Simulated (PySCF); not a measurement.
Species: CH11Ge2NOSi.
SMILES with atom numbers: `[CH3:1][NH:2][Ge@H:3]([GeH3:4])[O:5][SiH3:6]` (hydrogens: H7, H8, H9 on C1; H10 on N2; H11 on Ge3; H12, H13, H14 on Ge4; H15, H16, H17 on Si6)

The calculation used PBE0-D3(BJ)/def2-SVP geometry optimisation, gas phase (PySCF 2.14.0).

**Question.** Give the optimised bond lengths and angles.

**Answer.** 
```csv
bond,length (bohr),order
C1–N2,2.731,single
N2–Ge3,3.436,single
Ge3–Ge4,4.577,single
Ge3–O5,3.402,single
O5–Si6,3.123,single
"C1–H7, C1–H8, C1–H9",2.086,single
N2–H10,1.918,single
Ge3–H11,2.901,single
"Ge4–H12, Ge4–H13, Ge4–H14",2.908,single
"Si6–H15, Si6–H16, Si6–H17",2.829,single
```

Bonds in one row agree within 0.02 bohr and their mean is given. Orders are formal, as drawn. A selection of angles:
```csv
angle,degrees
N2–C1–H7,109.7
N2–C1–H8,111.1
N2–C1–H9,114.3
H7–C1–H8,106.7
C1–N2–Ge3,122.7
C1–N2–H10,113.5
Ge3–N2–H10,115.8
N2–Ge3–Ge4,106.7
N2–Ge3–O5,112.1
N2–Ge3–H11,107.7
Ge4–Ge3–O5,109.4
Ge4–Ge3–H11,118.0
O5–Ge3–H11,103.0
Ge3–Ge4–H12,111.5
Ge3–Ge4–H13,110.0
H12–Ge4–H13,109.2
Ge3–O5–Si6,133.7
O5–Si6–H15,111.5
O5–Si6–H16,109.1
H15–Si6–H16,108.7
H15–Si6–H17,107.7
```

Torsions: C1–N2–Ge3–Ge4 -174° (antiperiplanar); N2–Ge3–O5–Si6 65° (synclinal).

Si6 (oxygen-bound silicon) is tetrahedral (angles from 107.7° to 111.5°). Ge4 (germanium bonded to Ge and 3 H) is tetrahedral (angles from 108.6° to 111.5°). Ge3 (germanium bonded to Ge, N, O and H) is distorted tetrahedral (angles from 103.0° to 118.0°). N2 (nitrogen bonded to C, Ge and H) has angles 122.7°, 115.8° and 113.5°, sum 352.1°, 0.22 Å off the plane of its three neighbours.

Point group: C1 (no symmetry element, even within 0.4 Å). Whether it is a minimum is left open (no frequencies). The numbers are those of one conformer.

Time and hardware: the PBE0-D3(BJ)/def2-SVP geometry optimisation behind this (17 atoms in its input) took 3.4 min (wall time) on one thread of AMD EPYC 7R43, with a peak memory of 0.9 GiB. The host was shared, so the time is rough.
